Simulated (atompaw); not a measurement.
**palladium (Pd) PAW (atompaw): all-electron and pseudo phase curves**

```json
{"Element": "palladium", "Generator": "atompaw 4.2.0.5", "Type": "PAW", "Functional": "PBE", "Relativity": "scalar-relativistic", "Frozen core": "[Kr]", "Valence charge": "10", "Reference configuration": "4d10 5s0 5p0", "Partial waves": "5s (bound, empty): rc 3.00 bohr; 5s channel at 4.5 Ry: rc 3.00 bohr; 5p (bound, empty): rc 3.00 bohr; 5p channel at 2.7 Ry: rc 3.00 bohr; 4d (bound): rc 3.00 bohr; 4d channel at 0.3 Ry: rc 3.00 bohr", "Local potential": "bessel scheme, radius 2.70 bohr", "Core correction": "smooth core density matched at 1.75 bohr", "Augmentation charge": "besselshape compensation charge, radius 2.85 bohr; PAW radius 3.00 bohr; waves and projectors: custom polynom2 7 10 vanderbiltortho"}
```

The phase is arctan(r·u′/u) with u = r·R(r), unwrapped; energies in Ry, scanned from -2 to 5 Ry. A pole is an energy at which the radial function vanishes at the test radius. The pseudo phase is shifted by a multiple of π to meet the all-electron one at the reference energy, and phase errors are pseudo minus all-electron; the curves can meet again beyond the range given. Levels narrower than the energy grid can be missing from the lists of poles.

Q: For each channel, where are the poles, and over which energies does the pseudopotential scatter like the atom?

A:

```csv
channel,radius (bohr),reference energy (Ry),"poles, all-electron","poles, pseudo",unbroken range about the reference energy with phases within 0.05 rad,phase error 1 Ry above the reference energy (rad)
s,3.02,-0.24,1.05,1.02,below 3.2,-0.006
p,3.02,-0.02,2.02,2.02,below 4.3,-0.001
d,3.02,-0.30,"-0.15, 3.88",-0.15,below 1.2,+0.002
```

Phases in the s channel:

```
E (Ry)  all-electron  pseudo
 -2.00         1.290   1.288
 -1.52         1.225   1.222
 -1.04         1.088   1.085
 -0.56         0.634   0.632
 -0.08        -0.835  -0.836
  0.40        -1.375  -1.379
  0.88        -1.535  -1.542
  1.36        -1.622  -1.631
  1.84        -1.691  -1.703
  2.32        -1.768  -1.785
  2.80        -1.885  -1.913
  3.28        -2.147  -2.203
  3.76        -3.075  -3.165
  4.24        -4.128  -4.134
  4.72        -4.424  -4.426
```

Time and hardware: the atompaw run behind this took 44 s (wall time) on one thread of Intel Xeon 6975P-C. Launch command: `atompaw < Pd.input > Pd.log`. The host was shared, so the time is rough.
